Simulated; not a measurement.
Reactions of CH₈SeSi₂ (`C[SiH]([SiH3])[SeH]`).

Computed with an electronic-structure code on PBE0-D4/def2-TZVP structures; ΔE is electronic, products minus reactants. CCSD(T)/CBS is the MP2 limit (def2-TZVPP, def2-QZVPP) plus CCSD(T) − MP2 in def2-TZVPP, frozen cores. This one scheme is used for every species. Double bonds are as drawn, so ΔE can hold a change between cis and trans. Functionals use def2-TZVPP. def2 core potentials past Kr. For As, Ga, Se, Sn outer-core shells are correlated without core-valence functions, which leaves a few kJ/mol of doubt a bond. Scalar relativity is left out up to krypton. One conformer a species, not always the lowest. Close contacts that the SMILES don't draw, and that count in the energies: H···Al 1.96 Å in `C[SiH]([SiH3])[S][AlH2]`.

```json
{"reaction": "`C[SiH]([SiH3])[SeH]` + `C/C(S)=C/O` → `C/C(S)=C\\[SeH]` + `C[SiH](O)[SiH3]`", "r2SCAN-D4 (kJ/mol)": "-33", "CCSD(T)/CBS(def2) (kJ/mol)": "-41"}
{"reaction": "`C[SiH]([SiH3])[SeH]` + `C[O][Sn][OH]` → `[SiH3][SiH2][SeH]` + `C[O][Sn][O]C`", "r2SCAN-D4 (kJ/mol)": "108", "CCSD(T)/CBS(def2) (kJ/mol)": "109"}
{"reaction": "`C[SiH]([SiH3])[SeH]` + `[OH][Ga]([OH])[OH]` → `[OH][Ga]([OH])[SeH]` + `C[SiH](O)[SiH3]`", "r2SCAN-D4 (kJ/mol)": "-65", "CCSD(T)/CBS(def2) (kJ/mol)": "-62"}
{"reaction": "`C[SiH]([SiH3])[SeH]` + `COB(O)Cl` → `COB(Cl)OC` + `[SiH3][SiH2][SeH]`", "r2SCAN-D4 (kJ/mol)": "97", "CCSD(T)/CBS(def2) (kJ/mol)": "97"}
{"reaction": "`C[SiH]([SiH3])[SeH]` + `B[SiH2]C[SiH3]` → `[SiH3]C[SiH2][SeH]` + `B[SiH](C)[SiH3]`", "r2SCAN-D4 (kJ/mol)": "-10", "CCSD(T)/CBS(def2) (kJ/mol)": "-7"}
{"reaction": "`C[SiH]([SiH3])[SeH]` + `C[S][AlH2]` → `C[SiH]([SiH3])[S][AlH2]` + `C[SeH]`", "r2SCAN-D4 (kJ/mol)": "-23", "CCSD(T)/CBS(def2) (kJ/mol)": "-16"}
{"reaction": "`C[SiH]([SiH3])[SeH]` + `O[SiH2]CCl` → `ClC[SiH2][SeH]` + `C[SiH](O)[SiH3]`", "r2SCAN-D4 (kJ/mol)": "12", "CCSD(T)/CBS(def2) (kJ/mol)": "13"}
{"reaction": "`C[SiH]([SiH3])[SeH]` + `N[AsH]O` → `CN[AsH]O` + `[SiH3][SiH2][SeH]`", "r2SCAN-D4 (kJ/mol)": "79", "CCSD(T)/CBS(def2) (kJ/mol)": "77"}
{"reaction": "`C[SiH]([SiH3])[SeH]` + `B[SiH2]Cl` → `B[SiH](C)[SiH3]` + `Cl[SiH2][SeH]`", "r2SCAN-D4 (kJ/mol)": "-1", "CCSD(T)/CBS(def2) (kJ/mol)": "4"}
{"reaction": "`C[SiH]([SiH3])[SeH]` + `FB[AsH2]` → `C[SiH]([SiH3])[AsH2]` + `FB[SeH]`", "r2SCAN-D4 (kJ/mol)": "-34", "CCSD(T)/CBS(def2) (kJ/mol)": "-29"}
```

Largest T1 diagnostic: 0.017, for `C[O][Sn][OH]`.

Wall times of runs on species here (5 to 14 atoms): PBE0-D4/def2-TZVPP single point (26 runs), 1.4 to 6.5 s each on 2 to 4 threads; MP2/def2-QZVPP single point (23 runs), 6 to 42 s each on 2 to 4 threads, plus one NVIDIA H100 GPU for one of the runs; PBE0-D4/def2-TZVP relaxation (26 runs), 8 s to 3.1 min each on 2 to 4 threads, plus one NVIDIA H100 GPU for 2 of the runs; CCSD(T)/def2-TZVPP single point (26 runs), 3.2 s to 17 min each on 2 to 4 threads, plus one NVIDIA H100 GPU for 5 of the runs. They ran on various AMD EPYC, Arm Neoverse and Intel Xeon processors (where recorded). Some hosts and some GPUs were shared, and the program was a development build.
